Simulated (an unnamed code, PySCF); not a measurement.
Energy difference R1 → P1, each structure at its B3LYP-D3(BJ)/def2-TZVP stationary point, reached from a drawn start; harmonic modes at that level show minima.
P1, B3H5N3 (SMILES B1[N]BNBN1) (charge 0, multiplicity 2):
```xyz
11

B      1.5900     0.1886     0.0000
N      0.7567     1.3107     0.0000
B     -0.6317     1.4713     0.0000
N     -1.3046     0.1954     0.0000
B     -0.6085    -1.0539     0.0000
N      0.8215    -1.0321     0.0000
H      2.7793     0.2112     0.0000
H     -1.2068     2.5126     0.0000
H     -2.3127     0.1901     0.0000
H     -1.2046    -2.0863     0.0000
H      1.3209    -1.9078     0.0000
```
R1, B3H5N3 (SMILES [B]1NBNBN1) (charge 0, multiplicity 2):
```tsv
atom	x (Å)	y (Å)	z (Å)
B	1.6607	0.0000	0.0000
N	0.9472	1.2258	0.0000
B	-0.4847	1.2571	0.0000
N	-1.1608	0.0000	0.0000
B	-0.4847	-1.2571	0.0000
N	0.9472	-1.2258	0.0000
H	1.4530	2.0962	0.0000
H	-1.0819	2.2885	0.0000
H	-2.1677	0.0000	0.0000
H	-1.0819	-2.2885	0.0000
H	1.4530	-2.0962	0.0000
```

P less R. No zero-point or thermal terms; open shells are unrestricted.

Correlated levels freeze the cores.

Codes used: the unnamed code with Gaussian orbitals; PySCF for the D3/D4 terms. No computed number here is a measurement.

Question: One of these levels gives 16.48 kcal/mol for the reaction energy. Which one is it?
(A) r2SCAN-D3(BJ)/def2-TZVPP
(B) PBE0-D4/def2-TZVPP
(C) SCS-MP2/cc-pVQZ
(D) B3LYP/def2-TZVPP

Answer: C, SCS-MP2/cc-pVQZ. The others give 12.10 (r2SCAN-D3(BJ)/def2-TZVPP), 10.30 (B3LYP/def2-TZVPP), 13.54 (PBE0-D4/def2-TZVPP)
